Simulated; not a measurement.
Reactions of `CN[Si](F)(F)F`.

Computed with an electronic-structure code on PBE0-D4/def2-TZVP structures; ΔE is electronic, products minus reactants. CCSD(T)/CBS is the MP2 limit (def2-TZVPP, def2-QZVPP) plus CCSD(T) − MP2 in def2-TZVPP, frozen cores. This one scheme is used for every species, atoms too. Functionals use def2-TZVPP. B3LYP here is the variant with VWN-RPA as its local correlation; programs differ in this. Open shells (•) are unrestricted, without spin–orbit coupling. Spin–orbit coupling would lower the free atoms: a little for Cl. def2 core potentials past Kr. Bonds to I, Sn are less sure, by a few kJ/mol each and by 10 to 20 or more in all where they break to atoms, as the def2 sets lack core-valence functions. Each species was taken in one conformer, which may not be the lowest.

| reaction | r2SCAN-D4 (eV) | B3LYP-D4 (eV) | PBE0-D4 (eV) | CCSD(T)/CBS(def2) (eV) |
| --- | --- | --- | --- | --- |
| `CN[Si](F)(F)F` + `C=CS` → `C=CS[Si](F)(F)F` + CH₃NH₂ | 0.25 | 0.26 | 0.21 | 0.24 |
| `CN[Si](F)(F)F` + H• → `C[N][Si](F)(F)F`• + H₂ | 0.06 | 0.06 | 0.27 | 0.28 |
| `CN[Si](F)(F)F` + H₂ → `F[SiH](F)F` + CH₃NH₂ | 0.62 | 0.59 | 0.56 | 0.58 |
| `CN[Si](F)(F)F` + H–F → `F[Si](F)(F)F` + CH₃NH₂ | -0.75 | -0.69 | -0.65 | -0.70 |
| `CN[Si](F)(F)F` + `N[CH2][SnH3]` → `CN[CH2][SnH3]` + `N[Si](F)(F)F` | -0.17 | -0.14 | -0.15 | -0.17 |
| `CN[Si](F)(F)F` + `ClB(Cl)I` → `F[Si](F)(F)I` + `CNB(Cl)Cl` | -0.83 | -0.82 | -0.85 | -0.79 |
| `CN[Si](F)(F)F` + `N[SiH](O)O` → `O[SiH](O)N[Si](F)(F)F` + CH₃NH₂ | -0.13 | -0.12 | -0.12 | -0.11 |
| `CN[Si](F)(F)F` + `[SnH4]` → `F[Si](F)(F)[SnH3]` + CH₃NH₂ | 0.67 | 0.64 | 0.58 | 0.64 |
| `CN[Si](F)(F)F` + CH₃SH → `CS[Si](F)(F)F` + CH₃NH₂ | 0.15 | 0.20 | 0.14 | 0.20 |
| `CN[Si](F)(F)F` + Cl• → `C[N][Si](F)(F)F`• + HCl | 0.12 | 0.28 | 0.25 | 0.39 |

Largest T1 diagnostic: 0.014, for `C[N][Si](F)(F)F`•.

Wall times of runs on species here (2 to 13 atoms): PBE0-D4/def2-TZVPP single point (22 runs), 0.05 to 17 s each on 2 to 4 threads, plus one NVIDIA H100 GPU for 2 of the runs; PBE0-D4/def2-TZVP vibrational analysis (20 runs), 0.15 s to 7.9 min each on 2 to 4 threads, plus one NVIDIA H100 GPU for one of the runs. They ran on various AMD EPYC, Arm Neoverse and Intel Xeon processors (where recorded). Some hosts and some GPUs were shared, and the program was a development build.
